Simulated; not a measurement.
**Reading a saddle point**

A first-order saddle point of CH9AsBN, singlet, PBE0-D4/def2-TZVP, with one imaginary mode of 1235i cm⁻¹:

B1  (-0.721, 0.868, 0.384)
N2  (0.087, -0.341, 0.833)
C3  (-0.242, -1.671, 0.380)
H4  (-0.686, 1.807, 1.126)
H5  (-1.725, 0.632, -0.226)
H6  (0.583, 0.516, -0.188)
As7  (0.448, 1.847, -1.420)
H8  (0.556, -0.282, 1.721)
H9  (-0.349, -1.667, -0.709)
H10  (0.551, -2.378, 0.632)
H11  (-1.187, -2.033, 0.802)
H12  (1.897, 2.007, -0.973)
H13  (0.787, 0.697, -2.362)
(Å)

Computed with an electronic-structure code (basis: def2-TZVPP and def2-QZVPP); correlated methods freeze the cores. Filled d shells of the heavier atoms are correlated. The def2 sets are not built for correlating such inner shells, so the correlated values are less sure here. Extrapolation: Hartree–Fock as exp(−7.88 √X), correlation as X^−2.97.

Which contacts change along the imaginary mode, and what lies on either side? (A judgement: the text doesn't fix the answer.)

By the calculation: The step is CH₆BN ([BH2][NH][CH3]) + AsH₃ → BAsH₄ ([BH2][AsH2]) + CH₅N ([CH3][NH2]) (still joined by a long B–N bond), with the molecules in contact on both sides. Shortening one way: B1–As7, N2–H6; lengthening the same way: B1–N2, H6–As7.
```
  pair  one side (Å)  saddle (Å)  other side (Å)
B1–As7          3.56        2.36            2.07
 N2–H6          3.31        1.42            1.02
 B1–N2          1.38        1.52            1.62
H6–As7          1.52        1.82            3.10
```

Which side is lower, and how far does the saddle lie above each? (An estimate is asked for; the value comes from the calculation.)

By the calculation: The side with B1–As7, N2–H6 short is lower by 0.106 eV; the saddle lies 1.826 eV above it and 1.719 eV above the other (CCSD(T) at an estimated basis limit (MP2 extrapolated from triple and quadruple zeta, plus CCSD(T) − MP2 in triple zeta); electronic energies).

T1 diagnostic: at most 0.012.

Labels in which every atom is bracketed show which atoms are joined, not bond orders.

For scale, one of the runs: CCSD(T)/def2-TZVPP, 267 basis functions, launched by `dft run in.yaml --threads 8 --pin off --events-out ev --progress --plain --max-ram 19148MiB`. Time: 110 s of wall clock on 8 CPU threads of an Arm Neoverse V2; the host was shared. Peak host memory: 7 GiB.
